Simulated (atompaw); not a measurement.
# How hard is this Ge (Z = 32) PAW (atompaw) potential?

- Element: germanium (Ge)
- Generator: atompaw 4.2.0.5
- Type: PAW
- Functional: PBE
- Relativity: scalar-relativistic
- Frozen core: [Ar]
- Valence charge: 14
- Reference configuration: 3d10 4s2 4p1 (charge +1)
- Partial waves: 4s (bound): rc 1.50 bohr; 4s channel at -0.15 Ry: rc 1.50 bohr; 4p (bound): rc 1.90 bohr; 4p channel at -0.1 Ry: rc 1.90 bohr; 3d (bound): rc 1.10 bohr; 3d channel at -2.45 Ry: rc 1.10 bohr; 4f channel at 0.45 Ry: rc 1.85 bohr; 4f channel at 1.05 Ry: rc 1.85 bohr
- Local potential: bessel scheme, radius 1.75 bohr
- Core correction: smooth core density matched at 1.75 bohr
- Augmentation charge: sinc compensation charge, radius 1.70 bohr; PAW radius 1.90 bohr; waves and projectors: custom polynom vanderbiltortho

The pseudo-atom Hamiltonian at the reference potential is diagonalised in spherical Bessel functions j_l(qr) that vanish at 20 bohr, with q² up to the cutoff. All-electron valence levels (Ry): 4s -1.4596, 4p -0.8263, 3d -2.8164.

Task: How do the lowest levels (Ry) of each channel move with the cutoff, and are there ghosts?

Result:

| cutoff (Ry) | s #1 | s #2 | p #1 | p #2 | d #1 | f #1 | Σ f·Δε (mRy) |
| --- | --- | --- | --- | --- | --- | --- | --- |
| 8 | -1.3695 | -0.3206 | -0.8233 | -0.2097 | -0.2757 | -0.0549 | 25590.2 |
| 21 | -1.4569 | -0.3350 | -0.8262 | -0.2102 | -0.5694 | -0.0549 | 22475.1 |
| 45 | -1.4595 | -0.3354 | -0.8263 | -0.2102 | -2.4703 | -0.0549 | 3461.4 |
| 90 | -1.4596 | -0.3354 | -0.8263 | -0.2102 | -2.8114 | -0.0549 | 50.2 |
| 160 | -1.4596 | -0.3354 | -0.8263 | -0.2102 | -2.8161 | -0.0549 | 3.1 |
| 300 | -1.4596 | -0.3354 | -0.8263 | -0.2102 | -2.8164 | -0.0549 | 0.1 |
| 400 | -1.4596 | -0.3354 | -0.8263 | -0.2102 | -2.8164 | -0.0549 | 0.0 |

Result: no extra level below or beside the all-electron valence levels (s, p, d, f tested); 10 mRy is reached at 140 Ry and 1 mRy at 230 Ry.

Timing: the atompaw run behind this took 4.1 s (wall time) on one thread (processor not recorded).
